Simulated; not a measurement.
The numbers below are computed, except where a source is named.
Valence configurations of Es II (all share [Rn]). Level of theory: Dirac Kohn-Sham, LDA (Slater exchange, Perdew-Wang correlation), spin-unpolarised, spherical densities, finite nucleus; open shells are shared between the two j in proportion to 2j + 1; Fermi nuclear charge, rms radius 5.85 fm (estimated from 0.836 A^(1/3) + 0.57 fm) (a radial shooting solver on a logarithmic mesh with Libxc functionals). Order these by energy: 5f10.5 7s1.5; 5f9 7s1 7p2; 5f10 6d1 7s1; 5f10.5 6d0.5 7s1; 5f8 7s1 7p3; 5f11.5 6d0.5; 5f12; 5f11 6d1; 5f11 6d0.5 7s0.5; 5f11 7s1.

Answer. From the lowest, in eV above it: 5f11 7s1 0.000; 5f12 0.144; 5f10.5 7s1.5 1.288; 5f11.5 6d0.5 1.327; 5f11 6d0.5 7s0.5 1.555; 5f10.5 6d0.5 7s1 2.696; 5f11 6d1 3.140; 5f10 6d1 7s1 6.143; 5f9 7s1 7p2 23.385; 5f8 7s1 7p3 44.638. NIST lists [Rn] 5f11 7s1 as the ground configuration; this level of theory agrees among the configurations tried. The energies are those of spherical spin-averaged densities, not of single terms.

Run times: 10 timed runs behind this needed 0.18 to 0.28 s of wall time each (median 0.22 s), on one thread (processor not recorded).
